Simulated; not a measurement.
CH9NSSi2, SMILES `C[SiH](S)N[SiH3]` at its PBE0-D4/def2-TZVP geometry, where that method's forces vanish. Charge 0, multiplicity 1.

| atom | x (Å) | y (Å) | z (Å) |
| --- | --- | --- | --- |
| C1 | -1.0174 | -1.3824 | 0.1405 |
| Si2 | -0.3773 | 0.0447 | 1.1478 |
| S3 | 0.9734 | -0.5787 | 2.6914 |
| N4 | 0.3630 | 1.1642 | 0.0688 |
| Si5 | 0.5303 | 1.0777 | -1.6485 |
| H6 | -1.5074 | -2.1052 | 0.7957 |
| H7 | -0.2068 | -1.8970 | -0.3818 |
| H8 | -1.7454 | -1.0453 | -0.6026 |
| H9 | -1.4642 | 0.6722 | 1.9448 |
| H10 | 1.8759 | -1.0989 | 1.8416 |
| H11 | 0.8188 | 1.9544 | 0.5028 |
| H12 | -0.7902 | 0.9411 | -2.3196 |
| H13 | 1.3623 | -0.0792 | -2.0814 |
| H14 | 1.1850 | 2.3324 | -2.0995 |

(1) For each bond, give half the difference of the two atoms' forces along it (eV/Å; positive pushes the atoms apart) under PBE-D4, r2SCAN-D4, B3LYP-D4, ωB97M-V in def2-TZVPP. (Estimate.)

Results:

(1) Computed: 
```csv
bond,length (Å),PBE-D4,r2SCAN-D4,B3LYP-D4,ωB97M-V
C1–Si2,1.860,-0.04,-0.01,0.09,0.02
C1–H6,1.092,0.11,-0.01,-0.05,-0.04
C1–H7,1.093,0.11,0.00,-0.04,-0.04
C1–H8,1.094,0.10,-0.02,-0.05,-0.04
Si2–S3,2.144,0.08,0.05,0.12,0.02
Si2–N4,1.722,0.10,0.03,0.05,0.07
Si2–H9,1.487,0.05,-0.03,-0.16,-0.17
S3–H10,1.344,0.26,0.01,-0.02,-0.08
N4–Si5,1.728,0.08,0.02,0.12,0.13
N4–H11,1.010,0.17,0.02,-0.03,-0.03
Si5–H12,1.487,0.05,-0.02,-0.08,-0.12
Si5–H13,1.489,0.04,-0.02,-0.08,-0.12
Si5–H14,1.485,0.05,-0.04,-0.10,-0.13
```

B3LYP here is the variant with VWN-RPA as its local correlation; programs differ in this.

Wall-clock times of runs on this molecule (14 atoms): PBE-D4/def2-TZVPP single point, 2.2 s; PBE0-D4/def2-TZVPP single point, 2.6 s; r2SCAN-D4/def2-TZVPP single point, 3.5 s; B3LYP-D4/def2-TZVPP single point, 4.4 s; wB97M-V/def2-TZVPP single point, 6 s; PBE0-D4/def2-TZVP relaxation, 82 s. They ran on one NVIDIA H100 GPU, with 2 threads of AMD EPYC 7R13. The hosts and some GPUs were shared with other jobs. The program was a development build.
